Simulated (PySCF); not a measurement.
Species: C8H8O.
SMILES: `Cc1cccccc1=O`

The closed-shell ground state was solved at several levels (PySCF, density fitting, gas phase, non-relativistic). Geometry: PBE0-D3(BJ)/def2-SVP; no solvent, vibrations or thermal averaging.

```csv
level,basis functions,total energy (Eh),HOMO (eV),LUMO (eV),gap (eV),dipole (D)
PBE0/pcSseg-1,193,-384.3590,-6.78,-2.24,4.54,3.89
KT3/pcSseg-1,193,-390.9247,-5.63,-2.98,2.65,3.67
B3LYP/def2-SVPD,247,-384.6020,-6.63,-2.44,4.19,4.07
```

(1) Estimate the row for B3LYP/pcJ-1, a basis of 323 functions; the other rows only guide the guess.

(2) Over all these levels, which gives the widest orbital gap and which the narrowest?

(3) How far do the dipole and the HOMO energy spread over the levels?

## Answers

(1) Total energy -384.8759 Eh, HOMO -6.57 eV, LUMO -2.38 eV, gap 4.19 eV, dipole 3.94 D.

(2) PBE0/pcSseg-1 (global hybrid, 25 % exact exchange) has the widest, 4.54 eV, and KT3/pcSseg-1 (GGA) the narrowest, 2.65 eV. The two share the basis. From the narrowest to the widest the HOMO moves by -1.15 eV and the LUMO by +0.74 eV.

(3) The dipole runs from 3.67 to 4.07 D (mean 3.89 D) and the HOMO from -6.78 to -5.63 eV.

Wall-clock times with 17 atoms in the input: PBE0/pcSseg-1 NMR shielding, 28 s; KT3/pcSseg-1 NMR shielding, 47 s; B3LYP/pcJ-1 indirect spin-spin coupling, 85 s; TDDFT B3LYP/def2-SVPD, 3.2 min. They ran on one thread (processor not recorded). Each time covers all that its run computed.
